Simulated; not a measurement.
`C[O][Ga]([SH])[O]C` + H–F → `C[O][Ga]([F])[SH]` + CH₃OH  (ligand exchange at a Ga–O bond)

Computed with an electronic-structure code on PBE0-D4/def2-TZVP structures; ΔE is electronic, products minus reactants. CBS: MP2 limit from def2 TZ/QZ plus the TZ coupled-cluster correction, frozen cores. This one scheme is used for every species. Functionals use def2-TZVPP. B3LYP here is the variant with VWN-RPA as its local correlation; programs differ in this. For Ga outer-core shells are correlated without core-valence functions, which leaves a few kJ/mol of doubt a bond. Scalar relativity is left out up to krypton. Each species was taken in one conformer, which may not be the lowest.

`C[O][Ga]([SH])[O]C`:

Z-matrix (Å, degrees):
```
C
O 1 1.406
H 1 1.098 2 113.4
H 1 1.095 2 109.3 3 -120.1
H 1 1.096 2 110.3 3 121.1
Ga 2 1.774 1 123.2 3 -12.8
O 6 1.769 2 117.1 1 -178.8
S 6 2.185 2 122.4 1 1.5
C 7 1.411 6 122.1 2 -0.1
H 8 1.344 6 91.5 2 178.8
H 9 1.095 7 109.6 6 -118.8
H 9 1.095 7 109.4 6 122.7
H 9 1.095 7 113.2 6 2.0
```

H–F:

```xyz
2

F    -0.052    0.027   -0.456
H     0.052   -0.027    0.456
```

`C[O][Ga]([F])[SH]`:

Cartesian coordinates in Å:
```
C -1.036 0.559 -1.111
O -0.447 0.482 0.171
Ga 0.879 -0.618 0.548
F 1.458 -1.631 -0.756
S 1.793 -0.756 2.511
H -0.569 -0.113 -1.839
H -2.098 0.305 -1.040
H -0.952 1.583 -1.486
H 0.971 0.189 3.002
```

CH₃OH:

Z-matrix (Å, degrees):
```
C
O 1 1.409
H 1 1.097 2 112.4
H 1 1.090 2 107.0 3 -118.5
H 1 1.097 2 112.4 3 123.0
H 2 0.959 1 108.5 3 -61.6
```

```csv
level,ΔE (kcal/mol),difference from CCSD(T)/CBS
PBE-D4,-7.8,-1.7
PBE0-D4,-7.6,-1.5
ωB97X-V,-8.7,-2.6
B2PLYP,-8.7,-2.6
PBE,-9.2,-3.1
r2SCAN,-8.9,-2.8
PBE0,-9.0,-2.9
B3LYP,-10.2,-4.1
HF/def2-TZVPP,-11.3,-5.2
SCS-MP2/def2-TZVPP,-7.0,-0.9
CCSD/def2-TZVPP,-7.2,-1.1
HF/def2-QZVPP,-11.6,-5.5
MP2/def2-QZVPP,-5.6,0.5
HF/CBS(def2),-11.6,-5.5
MP2/CBS(def2),-5.4,0.7
CCSD/CBS(def2),-6.8,-0.7
CCSD(T)/CBS,-6.1,0
```

Largest T1 diagnostic among the species: 0.014.

In def2-TZVPP, CCSD(T) changes the Hartree–Fock value by +4.8 kcal/mol (the triples alone add +0.7 kcal/mol) and MP2 changes it by +5.5 kcal/mol. The D4 term adds +2.4 kcal/mol with B3LYP and +1.4 kcal/mol with PBE0; it sums over pairs of atoms, weighted by their polarisabilities, and B3LYP, whose exchange is more repulsive, gets the larger term.

CCSD(T)/CBS has its own doubt, a few kJ/mol and more with outer-core shells, so smaller differences from it don't rank the levels.

Wall-clock times of runs on species here (2 to 13 atoms): PBE0-D4/def2-TZVPP single point (4 runs), 0.15 to 4.6 s each on 2 threads, plus one NVIDIA H100 GPU for one of the runs; wB97X-V/def2-TZVPP single point (4 runs), 0.4 to 9.5 s each on 2 threads, plus one NVIDIA H100 GPU for one of the runs; PBE0-D4/def2-TZVP relaxation (4 runs), 0.76 to 92 s each on 2 threads, plus one NVIDIA H100 GPU for 2 of the runs; CCSD(T)/def2-QZVPP single point (2 runs), 0.75 to 87 s each on 2 threads. The processor was AMD EPYC 7R13 (where recorded). Some hosts and some GPUs were shared, so the times are rough. The program was a development build.
